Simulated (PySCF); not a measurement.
Isomers of C8H9N, mass 119.073 u with the commonest isotopes. Method: PBE0/pcSseg-1 in PySCF (dipole) on a GFN2-xTB geometry, gas phase. One conformer each, none proved a minimum here; rigid rotors.

Problem. Order these by rotational constant A, smallest first.
A. `[CH3:1]/[N:2]=[CH:3]\[C:4]1=[CH:5][C@@H:6]2[CH:7]=[CH:8][C@H:9]12` with N2–C3–C4–C5 -4°
B. `C[C@@H](C#CC(C)=C)C#N`
C. `[CH3:1]/[N:2]=[CH:3]/[c:4]1[cH:5][cH:6][cH:7][cH:8][cH:9]1` with N2–C3–C4–C5 1°
D. `C=C1C[C@@](C)(C#N)C1=C`
E. `[CH2:1]=[N:2][C@@H:3]1[CH2:4][C:5]12[CH:6]=[CH:7][CH:8]=[CH:9]2` with C1–N2–C3–C4 -154°

Solution. D (2489 MHz), B (3098 MHz), E (3524 MHz), A (4434 MHz), C (5125 MHz).

Problem. Order these by rotational constant C, largest first.
A. `C=C(C)C#C[C@H](C)C#N`
B. `C1(=C)C(C[C@]1(C#N)C)=C`
C. `[CH3:1]/[N:2]=[CH:3]\[C:4]1=[CH:5][C@@H:6]2[CH:7]=[CH:8][C@H:9]12` with N2–C3–C4–C5 -4°
D. `[CH3:1]/[N:2]=[CH:3]/[c:4]1[cH:5][cH:6][cH:7][cH:8][cH:9]1` with N2–C3–C4–C5 1°
E. `[CH2:1]=[N:2][C@@H:3]1[CH2:4][C:5]12[CH:6]=[CH:7][CH:8]=[CH:9]2` with C1–N2–C3–C4 -154°

Solution. B (1234 MHz), E (1088 MHz), C (964.4 MHz), D (785.2 MHz), A (647.7 MHz).

Problem. Order these by out-of-plane moment Σ m c² = (Ia + Ib − Ic)/2, largest first.
A. `[cH:1]1[cH:2][c:3]([CH:4]2[CH2:5][CH2:6]2)[cH:7][cH:8][n:9]1` with C2–C3–C4–C5 -35°
B. `[CH3:1]/[N:2]=[CH:3]/[c:4]1[cH:5][cH:6][cH:7][cH:8][cH:9]1` with N2–C3–C4–C5 1°
C. `N#C[C@@H](C)C#CC(=C)C`
D. `[CH3:1]/[N:2]=[CH:3]\[C:4]1=[CH:5][C@@H:6]2[CH:7]=[CH:8][C@H:9]12` with N2–C3–C4–C5 -4°
E. `[CH2:1]=[N:2][C@@H:3]1[CH2:4][C:5]12[CH:6]=[CH:7][CH:8]=[CH:9]2` with C1–N2–C3–C4 -154°
F. `C=C1C[C@@](C)(C#N)C1=C`

Solution. F (91.07 u·Å²), E (51.12 u·Å²), D (30.03 u·Å²), A (19.75 u·Å²), C (15.56 u·Å²), B (1.57 u·Å²).

| SMILES | point group | Ia (u·Å²) | Ib (u·Å²) | Ic (u·Å²) | κ | μa (D) | μb (D) | μc (D) |
| --- | --- | --- | --- | --- | --- | --- | --- | --- |
| C=N[C@@H]1CC12C=CC=C2 | C1 | 143.42 | 423.19 | 464.36 | -0.91 | 1.12 | 0.81 | 1.05 |
| C=C1C[C@@](C)(C#N)C1=C | C1 | 203.08 | 388.64 | 409.57 | -0.89 | 3.03 | 0.14 | 2.72 |
| C=C(C)C#C[C@H](C)C#N | C1 | 163.15 | 648.24 | 780.28 | -0.89 | 1.95 | 3.08 | 0.37 |
| C/N=C\C1=C[C@@H]2C=C[C@H]12 | C1 | 113.98 | 470.14 | 524.05 | -0.94 | 1.86 | 1.40 | 0.10 |
| C/N=C/c1ccccc1 | – | 98.61 | 548.20 | 643.67 | -0.94 | 0.00 | 1.11 | 0.02 |
| c1cc(C2CC2)ccn1 | Cs | 113.17 | 451.50 | 525.17 | -0.91 | 3.01 | 0.55 | 0.00 |

Timing: 6 timed runs behind this (PBE0/pcSseg-1 NMR shielding; inputs of 18 atoms) took 23 s to 1.9 min of wall time each (median 54 s), on one thread of Intel Xeon at 2.5 GHz (where recorded). Some hosts were shared, so the times are rough.
